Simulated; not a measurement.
Isolated molecules relaxed with PBE0-D4/def2-TZVP; ΔE leaves out vibrations. CCSD(T)/CBS adds triple-zeta CCSD(T) − MP2 to the extrapolated MP2 energy (def2 sets, frozen cores). This one scheme is used for every species. DFT in def2-TZVPP. Elements past krypton have def2 core potentials. For Cd outer-core shells are correlated without core-valence functions, which leaves a few kJ/mol of doubt a bond. Each species was taken in one conformer, which may not be the lowest.

Consider the ligand exchange at a Cd–C bond: `C[CH](C)[Cd][NH2]` + H₂S → `[NH2][Cd][SH]` + `CCC`.

`C[CH](C)[Cd][NH2]`:

```xyz
14

C     1.148   -1.040    0.924
C     0.759   -0.015   -0.133
C     0.723   -0.643   -1.520
Cd   -1.066    0.964    0.344
N    -2.876    1.746    0.797
H     2.111   -1.508    0.675
H     1.251   -0.600    1.919
H     0.415   -1.849    0.998
H     1.514    0.780   -0.135
H    -0.036   -1.429   -1.593
H     0.515    0.087   -2.306
H     1.687   -1.113   -1.759
H    -2.909    2.230    1.686
H    -3.235    2.392    0.104
```

H₂S:

Cartesian coordinates in Å:
```
S 0.470 -0.186 -0.358
H 0.386 0.568 0.748
H -0.856 -0.382 -0.391
```

`[NH2][Cd][SH]`:

```xyz
6

N     0.923   -0.392    1.384
Cd   -0.035    0.394   -0.200
S    -1.044    1.503   -1.982
H     1.557   -1.140    1.130
H     0.290   -0.771    2.078
H    -1.691    0.406   -2.410
```

`CCC`:

```xyz
11

C     0.062   -0.803    1.002
C     0.547    0.276    0.048
C    -0.467    0.598   -1.037
H    -0.147   -1.734    0.468
H    -0.861   -0.498    1.503
H     0.803   -1.021    1.774
H     0.780    1.185    0.612
H     1.488   -0.041   -0.415
H    -0.102    1.375   -1.713
H    -1.408    0.950   -0.603
H    -0.695   -0.287   -1.638
```

(1) Is it downhill or uphill in electronic energy at CCSD(T)/CBS, and by how much? (Best estimate.)

(2) What do these levels give: revPBE-D4, r2SCANh-D4, HF/def2-TZVPP, MP2/def2-TZVPP, SCS-MP2/def2-TZVPP, CCSD(T)/def2-TZVPP? (An estimate is asked.)

Largest T1 diagnostic among the species: 0.014.

Results:

(1) The program gave: Downhill: ΔE = -132.7 kJ/mol.

(2) Computed: revPBE-D4 -123.3, r2SCANh-D4 -136.2, HF/def2-TZVPP -166.3, MP2/def2-TZVPP -120.0, SCS-MP2/def2-TZVPP -124.2, CCSD(T)/def2-TZVPP -123.9 kJ/mol.

The D4 term adds +6.3 kJ/mol with B3LYP and +3.6 kJ/mol with PBE0; it sums over pairs of atoms, weighted by their polarisabilities, and B3LYP, whose exchange is more repulsive, gets the larger term. In def2-TZVPP, CCSD(T) changes the Hartree–Fock value by +42.4 kJ/mol (the triples alone add +5.2 kJ/mol) and MP2 changes it by +46.4 kJ/mol.

B3LYP here is the variant with VWN-RPA as its local correlation; programs differ in this.

Wall-clock times of runs on species here (3 to 14 atoms): revPBE-D4/def2-TZVPP single point (4 runs), 0.15 to 9.5 s each on 2 to 4 threads; PBE0-D4/def2-TZVPP single point (4 runs), 0.25 to 15 s each on 2 to 4 threads; PBE-D4/def2-TZVPP single point (4 runs), 0.2 to 14 s each on 2 to 4 threads; PBE0-D4/def2-TZVP relaxation (4 runs), 0.6 to 46 s each on 2 to 4 threads, plus one NVIDIA H100 GPU for one of the runs; CCSD(T)/def2-TZVPP single point (4 runs), 0.3 to 55 s each on 2 to 4 threads, plus one NVIDIA H100 GPU for one of the runs; PBE0-D4/def2-TZVP vibrational analysis (3 runs), 2.9 s to 1.7 min each on 2 to 4 threads. The processor was Arm Neoverse V2 (where recorded). Some hosts and some GPUs were shared, and the program was a development build.
